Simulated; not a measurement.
`Cc1csc(-c2sc(-c3sc(-c4sccc4C)cc3C)cc2C)c1`. The state is a singlet with charge 0. Geometry r2SCAN-D4/def2-SVP; atoms count from 1.

```xyz
42

C     1.0348   -0.4843    7.3115
C     0.1978   -0.9952    6.1770
C    -0.8355   -1.9000    6.3124
S    -1.5898   -2.2680    4.8078
C    -0.5183   -1.1941    3.9330
C    -0.5958   -1.0069    2.5051
S     0.6060    0.0021    1.7362
C    -0.0922   -0.2287    0.1513
C     0.4386    0.3919   -1.0326
S    -0.4615    0.2406   -2.5237
C     0.7160    1.1619   -3.4255
C     0.5793    1.4369   -4.8341
S     1.8348    2.3580   -5.6338
C     1.0231    2.2779   -7.1476
C    -0.1559    1.5791   -7.0497
C    -0.4290    1.0907   -5.7387
C    -1.6598    0.3040   -5.4021
C     1.7437    1.5576   -2.5771
C     1.6066    1.1372   -1.2336
C     2.6122    1.4638   -0.1713
C    -1.2037   -1.0587    0.2520
C    -1.5001   -1.5055    1.5613
C    -2.6542   -2.4110    1.8689
C     0.3708   -0.6003    4.8209
H     2.0996   -0.7283    7.1619
H     0.7197   -0.9193    8.2706
H     0.9628    0.6126    7.3960
H    -1.1977   -2.3693    7.2278
H     1.4601    2.7516   -8.0266
H    -0.8253    1.4127   -7.8971
H    -1.4140   -0.7019   -5.0217
H    -2.2912    0.1810   -6.2938
H    -2.2660    0.8005   -4.6257
H     2.5945    2.1485   -2.9261
H     2.1845    2.1133    0.6111
H     2.9836    0.5566    0.3333
H     3.4749    1.9873   -0.6074
H    -1.7985   -1.3477   -0.6183
H    -3.3381   -1.9654    2.6103
H    -3.2314   -2.6199    0.9568
H    -2.3177   -3.3759    2.2842
H     1.1322    0.1144    4.4968
```

Single mean-field runs in def2-TZVP are fitted with def2-universal-jkfit.

(1) Estimate the Mulliken populations of the heavy atoms from the PBE0/def2-TZVP orbitals of the program.

(2) And the Mayer bond orders between heavy atoms (over 0.3)?

Results:

(1) 
| atom | charge (e) |
| --- | --- |
| C1 | -0.42 |
| C2 | 0.06 |
| C3 | -0.20 |
| S4 | 0.01 |
| C5 | 0.01 |
| C6 | 0.11 |
| S7 | -0.06 |
| C8 | 0.09 |
| C9 | 0.04 |
| S10 | -0.05 |
| C11 | 0.16 |
| C12 | -0.04 |
| S13 | 0.03 |
| C14 | -0.19 |
| C15 | -0.18 |
| C16 | -0.02 |
| C17 | -0.40 |
| C18 | -0.20 |
| C19 | 0.03 |
| C20 | -0.42 |
| C21 | -0.25 |
| C22 | 0.07 |
| C23 | -0.42 |
| C24 | -0.25 |
Mulliken values depend strongly on the basis.

(2) C1–C2 0.94 (1.50 Å); C2–C3 1.65 (1.38 Å); C2–C24 1.28 (1.42 Å); C3–S4 1.24 (1.72 Å); S4–C5 1.29 (1.75 Å); C5–C6 1.00 (1.44 Å); C5–C24 1.46 (1.39 Å); C6–S7 1.27 (1.75 Å); C6–C22 1.37 (1.40 Å); S7–C8 1.24 (1.75 Å); C8–C9 1.00 (1.44 Å); C8–C21 1.41 (1.39 Å); C9–S10 1.29 (1.75 Å); C9–C19 1.36 (1.40 Å); S10–C11 1.22 (1.75 Å); C11–C12 0.97 (1.44 Å); C11–C18 1.42 (1.39 Å); C12–S13 1.30 (1.75 Å); C12–C16 1.41 (1.40 Å); S13–C14 1.25 (1.72 Å); C14–C15 1.66 (1.37 Å); C15–C16 1.31 (1.43 Å); C16–C17 0.95 (1.50 Å); C18–C19 1.33 (1.41 Å); C19–C20 0.94 (1.50 Å); C21–C22 1.32 (1.41 Å); C22–C23 0.94 (1.50 Å).
